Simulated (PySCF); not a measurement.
B(Me)2(OH)(NH3) (C2H10BNO), SMILES CB(C)O.N (of its parts, which are bonded in the computed structure), neutral, multiplicity 1.

Geometry optimised at PBE0-D3(BJ)/def2-SVP. The structure was generated by enumeration; whether it is a known compound was not checked. The values are those of a single conformer.

Computed with TDA-PBE/def2-SVPD (PySCF 2.14.0).

Vertical excitations. 

| state | energy (eV) | λ (nm) | f | main pairs |
|---|---|---|---|---|
| S1 | 4.84 | 256 | 0.035 | HOMO→LUMO 99 % |
| S2 | 5.25 | 236 | 0.033 | HOMO−1→LUMO 99 % |
| S3 | 6.29 | 197 | 0.026 | HOMO→LUMO+1 99 % |
| S4 | 6.40 | 194 | 0.021 | HOMO−2→LUMO 99 % |
| S5 | 6.54 | 189 | 0.008 | HOMO→LUMO+2 95 % |
| S6 | 6.68 | 185 | 0.003 | HOMO→LUMO+3 55 %, HOMO−1→LUMO+1 45 % |
| S7 | 6.74 | 184 | 0.007 | HOMO−1→LUMO+1 50 %, HOMO→LUMO+3 42 % |
| S8 | 6.92 | 179 | 0.029 | HOMO−3→LUMO 77 %, HOMO−1→LUMO+2 20 % |
| S9 | 6.94 | 179 | 0.011 | HOMO−1→LUMO+2 76 %, HOMO−3→LUMO 22 % |
| S10 | 7.11 | 174 | 0.002 | HOMO→LUMO+4 79 %, HOMO−1→LUMO+3 20 % |
| T1 | 4.72 | 263 | 0 | HOMO→LUMO 100 % |
| T2 | 5.14 | 241 | 0 | HOMO−1→LUMO 100 % |
| T3 | 6.14 | 202 | 0 | HOMO→LUMO+1 99 % |
| T4 | 6.33 | 196 | 0 | HOMO−2→LUMO 99 % |
Triplets are in the Tamm–Dancoff approximation.
